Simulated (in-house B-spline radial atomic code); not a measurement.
## Response and correlation of Ds¹⁰⁺

Closed shell [Rn] 5f14. Computed with a B-spline radial code for spherical atoms: Dirac-Hartree-Fock, relativistic RPA (time-dependent Dirac-Hartree-Fock) for the response and second-order many-body perturbation theory for correlation, no-pair Dirac-Coulomb Hamiltonian, finite nucleus.

Command:
```bash
python run_mb.py task.json out
```
Settings (nuclear radius in fm, box in bohr, cutoff in hartree):
```
basis_form          2
Z                   110
core_configuration  [Rn] 5f14
rms_radius          6.05221
mass_number         282
speed_of_light      137.036
box_radius          6.608
lmax                7
intervals           59
virtual_cutoff      302500.0
```

Run time, properties included: 54 s on 1 thread of Arm Neoverse N1 (shared host).

```tsv
multipole (bohr³, bohr⁵, bohr⁷)	uncoupled	coupled RPA
dipole	2.1988	1.6511
quadrupole	1.4393	?
octupole	4.1032	4.8703
```

What is the coupled quadrupole polarisability?

1.553 atomic units, +8 % against the uncoupled value.

Which subshells carry the dipole polarisability?

6p3/2 65.4 %, 5f7/2 14.6 %, 6p1/2 9.9 %.

What does the dipole shielding factor come to?

The dipole shielding factor is 0.913, against the exact N/Z = 100/110 = 0.909 of the non-relativistic theorem.

Dipole polarisability at imaginary frequency:

| u (Eh) | α(iu) (bohr³) |
| --- | --- |
| 0 | 1.651 |
| 1.82 | 1.206 |
| 5.47 | 0.506 |
| 10.9 | 0.2108 |
| 18.2 | 0.09734 |
| 36.5 | 0.03232 |
| 73 | 0.01052 |
| 182 | 0.002136 |

What dispersion coefficients follow for two such ions (the dispersion part alone)?

C6 = (3/π)∫α(iu)²du = 6.937 hartree·bohr⁶ and C8 = 37.45 hartree·bohr⁸.

Lowest J = 1 odd-parity excitations:

| energy (eV) | oscillator strength | leading channel | weight |
| --- | --- | --- | --- |
| 45.769 | 0.00357 | 6p3/2 → d3/2 | 0.907 |
| 55.788 | 2.01 | 6p3/2 → d5/2 | 0.825 |
| 66.78 | 0.993 | 6p3/2 → s1/2 | 0.96 |
| 69.089 | 0.0342 | 5f7/2 → d5/2 | 0.585 |
| 72.998 | 1.93 | 5f5/2 → d3/2 | 0.603 |
| 74.663 | 0.15 | 5f5/2 → d5/2 | 0.931 |
| 93.212 | 2.42 | 6p1/2 → d3/2 | 0.962 |
| 109.74 | 0.197 | 6p1/2 → s1/2 | 0.844 |

Second-order correlation energy by the highest angular momentum of the excited pair (hartree): s -0.05826, p -0.3767, d -1.018, f -1.736, g -2.719, h -0.912, i -0.4264, k -0.2113.

What is the second-order correlation energy at the partial-wave limit?

The listed waves sum to -7.458 hartree; extrapolating the increments as (l + 1/2)⁻⁴ gives -7.89 hartree, -2.15 eV per electron.
